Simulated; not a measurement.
Species: C₅H₁₁O, charge 0, multiplicity 2. 
Coordinates optimised at B3LYP-D3(BJ)/def2-TZVP:
SMILES: CC[C](O)CC
```xyz
17

C      1.8399    -0.6053    -0.8154
C      1.2711     0.7164    -0.2583
C     -0.0321     0.5936     0.4563
C     -1.3567     0.5439    -0.2201
C     -1.8097    -0.8634    -0.6577
O     -0.0285    -0.0713     1.6684
H      1.1959    -1.0119    -1.5953
H      1.9227    -1.3569    -0.0283
H      2.8333    -0.4512    -1.2424
H      1.1562     1.4330    -1.0750
H      2.0148     1.1523     0.4233
H     -2.1124     0.9499     0.4611
H     -1.3271     1.2058    -1.0890
H     -1.8174    -1.5424     0.1953
H     -2.8173    -0.8306    -1.0774
H     -1.1431    -1.2793    -1.4145
H      0.8476    -0.0096     2.0655
```
Charge 0, spin multiplicity 2.

Parts of the frozen-core correlation energy in cc-pwCVTZ (hartree). Frozen orbitals: 6; correlated occupied orbitals by spin: 19 and 18; virtual: 387 and 388.

```csv
term,value
reference (HF),-270.66564
MP2 opposite-spin,-0.85000
MP2 same-spin,-0.25572
CCSD correlation,-1.16247
(T),-0.04609
T1 diagnostic,0.013
largest doubles amplitude,0.007
<S^2> of the reference,0.763
```
